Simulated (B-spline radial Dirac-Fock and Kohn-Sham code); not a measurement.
# Energy-loss ionisation edge M1 of Lr

System: the Lr atom, [Rn] 5f14 7s2 7p1. These are calculated numbers from an atomic code on a B-spline grid; the model is the first Born approximation with generalised oscillator strengths from a Dirac-Hartree-Slater potential (longitudinal and transverse terms; continuum final states only, so no white lines or fine structure). The edge is taken at 7905.0 eV (orbital energy of the model).

Edge shape dσ/dE in barn per eV:

```csv
E − edge (eV),"60 kV, 20 mrad","120 kV, 100 mrad","300 kV, 5 mrad"
1,0.000853,0.0156,0.000366
3,0.000843,0.0157,0.000355
6,0.000839,0.0159,0.000348
10,0.000843,0.0162,0.000345
15,0.000848,0.0165,0.000347
20,0.000850,0.0166,0.000349
30,0.000848,0.0166,0.000350
40,0.000842,0.0165,0.000347
50,0.000836,0.0165,0.000344
65,0.000830,0.0164,0.000341
80,0.000824,0.0163,0.000339
100,0.000815,0.0162,0.000335
125,0.000804,0.0160,0.000330
150,0.000794,0.0159,0.000326
200,0.000773,0.0156,0.000318
250,0.000753,0.0153,0.000310
300,0.000734,0.0150,0.000301
```

For the first setting the maximum lies 1 eV above the edge. The intensity 300 eV above the edge is 86 % of the maximum.
